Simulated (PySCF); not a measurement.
A side-by-side comparison of computed properties.

First species: Si(SH)2Me2, C2H8S2Si.
Bonds: Si1–S2, Si1–S4, Si1–C6, Si1–C10. Hydrogens: H3 on S2; H5 on S4; H7, H8, H9 on C6; H11, H12, H13 on C10.

Second species: C₅H₁₃NOSi.
SMILES with atom numbers: `[CH3:1][O:2][CH2:3][C@@H:4]1[CH2:5][NH:6][SiH2:7][CH2:8]1` (hydrogens: H9, H10, H11 on C1; H12, H13 on C3; H14 on C4; H15, H16 on C5; H17 on N6; H18, H19 on Si7; H20, H21 on C8)

Cartesian coordinates in Å at the PBE0-D3(BJ)/def2-SVP level; atoms count from 1:
```
atom  x, y, z in Å
C1     3.0431   -0.7879   -0.0707
O2     1.6699   -0.6258    0.0812
C3     1.1949    0.6044   -0.3820
C4    -0.3049    0.6867   -0.1679
C5    -0.6875    0.6617    1.3188
N6    -2.1181    0.4302    1.3838
Si7   -2.7284   -0.4726    0.0305
C8    -1.0807   -0.4306   -0.8879
H9     3.6168   -0.0237    0.4912
H10    3.3538   -0.7283   -1.1333
H11    3.3136   -1.7806    0.3162
H12    1.4261    0.7268   -1.4613
H13    1.7005    1.4388    0.1503
H14   -0.6365    1.6582   -0.5754
H15   -0.4163    1.6251    1.7877
H16   -0.0943   -0.1250    1.8259
H17   -2.5408    0.4833    2.3010
H18   -3.1942   -1.8652    0.3447
H19   -3.8698    0.2017   -0.6704
H20   -1.1483   -0.2548   -1.9721
H21   -0.5592   -1.3902   -0.7361
```

Levels: PBE0/def2-SVPD for HOMO energy, LUMO energy, HOMO–LUMO gap and static isotropic polarisability; TDDFT PBE0/def2-SVPD for lowest singlet excitation; TDA PBE0/def2-SVPD for lowest triplet excitation (Tamm–Dancoff); ΔSCF PBE0/def2-SVPD for vertical ionisation energy. Geometries: PBE0-D3(BJ)/def2-SVP. Each structure is a single optimised conformer of the isolated species, non-relativistic unless stated; the electronic structure was computed with PySCF and density fitting.

```tsv
property	column X	column Y
HOMO energy	-6.43 eV	-7.16 eV
LUMO energy	0.57 eV	-0.05 eV
HOMO–LUMO gap	7.00 eV	7.11 eV
lowest singlet excitation	5.72 eV	5.76 eV
lowest triplet excitation (Tamm–Dancoff)	5.42 eV	5.38 eV
static isotropic polarisability	98.5 au	94.6 au
vertical ionisation energy	8.29 eV	9.04 eV
```

**Question.** Which column belongs to which species?

**Answer.** Column X is the second species and column Y the first. The first has 13 atoms and 66 electrons, the second 21 and 72.

**Question.** How does each property change from the first species to the second?

**Answer.** HOMO energy +0.73 eV; LUMO energy +0.62 eV; HOMO–LUMO gap -0.11 eV; lowest singlet excitation -0.04 eV; lowest triplet excitation (Tamm–Dancoff) +0.04 eV; static isotropic polarisability +3.9 au; vertical ionisation energy -0.75 eV.

On the first: The ΔSCF ionisation energy exceeds −ε(HOMO) by 1.88 eV with PBE0. S1 lies 1.35 eV below the HOMO–LUMO gap; its leading configuration is HOMO→LUMO, weight 0.83.

On the second: In wavenumbers S1 is 46100 cm⁻¹ (1 eV = 8065.54 cm⁻¹). The ΔSCF ionisation energy exceeds −ε(HOMO) by 1.86 eV with PBE0.

Time and hardware: of two timed runs behind this (TDDFT PBE0/def2-SVPD; inputs of 13 to 21 atoms), the shorter needed 2 min of wall time and the longer 9.1 min, on one thread of AMD EPYC. The hosts were shared with other jobs.
